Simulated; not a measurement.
Task: Charge is removed step by step from the 5d5/2 level of Ir2+, starting from [Xe] 4f14 5d(3/2: 4, 5/2: 3). Level of theory: Dirac Kohn-Sham, PBEsol, spin-unpolarised, spherical densities, point nucleus (a radial shooting solver on a logarithmic mesh with Libxc functionals). At the starting occupation the eigenvalue is -23.756 eV. Estimate the energy to remove one whole electron from this level, the eigenvalue at the end, and how far E(n) bends from a straight line.

Result: Delta-SCF 29.827 eV; final eigenvalue -36.096 eV; the deviation from the straight line is -1.543 eV at 0.5 electron removed, the largest on the grid computed. Slater's transition state (half an electron removed) gives 29.777 eV. Integrating minus the eigenvalue over the occupation (Janak's theorem) gives 29.827 eV. The mean slope of the eigenvalue, de/dn, is 12.3 eV per electron. Ionisation energy of Ir2+ in the NIST Atomic Spectra Database: 28 eV (theoretical).

Beside tabulated values, note that spin-unpolarised runs miss the spin-polarisation part of the exchange energy of open shells.

Cost: 11 timed runs behind this took 0.17 to 0.18 s of wall time each (median 0.17 s), on one thread of Arm Neoverse V2. The hosts were shared, so the times are rough.
